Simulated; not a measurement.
Exchange energies: the exact (Fock) value of the Kohn-Sham orbitals and density-functional approximations, in hartree. Species: He+ 1s1; Yb [Xe] 4f14 6s2; Mc [Rn] 5f14 6d10 7s2 7p3; Lr3+ [Rn] 5f14. Method: non-relativistic Kohn-Sham, PBE, spin-polarised, spherical densities, point nucleus; computed with a radial shooting solver on a logarithmic mesh with Libxc functionals. Every spin shell is full or empty, so the densities are truly spherical. Functionals are evaluated on that one density, not self-consistently.

functional        He+        Yb        Mc      Lr3+
exact       -0.618988  -275.800  -620.459  -519.344
LDA          -0.53152   -265.34   -600.25   -501.89
PBE          -0.60738   -275.60   -618.22   -517.75
PBEsol       -0.58081   -271.30   -610.62   -511.06
RPBE         -0.61788   -275.97   -618.75   -518.25
PW91         -0.60925   -276.70   -620.43   -519.65
PW86         -0.61830   -275.67   -617.13   -517.01
OPTX         -0.61627   -281.31   -634.51   -530.87
WC           -0.59511   -274.73   -616.94   -516.57
SOGGA        -0.57944   -271.27   -610.59   -511.03
G96          -0.61742   -277.81   -623.21   -521.95
TPSS         -0.61969   -275.45   -617.13   -516.94
Tao-Mo       -0.61993   -274.23   -615.19   -515.17
TASK         -0.61966   -270.87   -610.47   -510.95

Cost: 4 timed runs behind this took 0.1 to 0.54 s of wall time each, on one thread (processor not recorded).
